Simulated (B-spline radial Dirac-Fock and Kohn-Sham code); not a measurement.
**Binding energies of Pa⁸⁹⁺**

System: the Pa⁸⁹⁺ ion, configuration 1s2; nuclear rms radius 5.6995 fm (A = 231).

Method: Dirac-Fock (average of configuration) total-energy differences with a finite nucleus, the Breit interaction including its frequency dependence, and self-energy and vacuum-polarisation corrections. Computed with a B-spline atomic structure program. Correlation energy is missing from these numbers. Energies are counted from the vacuum level.

All terms are in eV, carry their sign (relaxation lowers the binding energy) and add up to the binding energy; ⟨r⟩ is the mean radius of the orbital in the initial state.

| subshell | −ε (Koopmans) | relaxation | Gaunt | retardation | QED | binding energy | ⟨r⟩ (bohr) |
| --- | --- | --- | --- | --- | --- | --- | --- |
| K (1s) | 126869.1 | -2.46 | -317.38 | 0.00 | -252.07 | 126297.2 | 0.014 |

For the deepest level, K (1s), the Breit terms make up -0.251 % of the binding energy, QED -0.200 % and orbital relaxation -0.002 %.

Going to the tabulated ground configuration of the next ion removes an electron from K (1s), computed at 126297.2 eV. NIST lists 126304.8 ± 0.7 eV as the ionisation energy of this species (theoretical), +7.61 eV from the computed value.
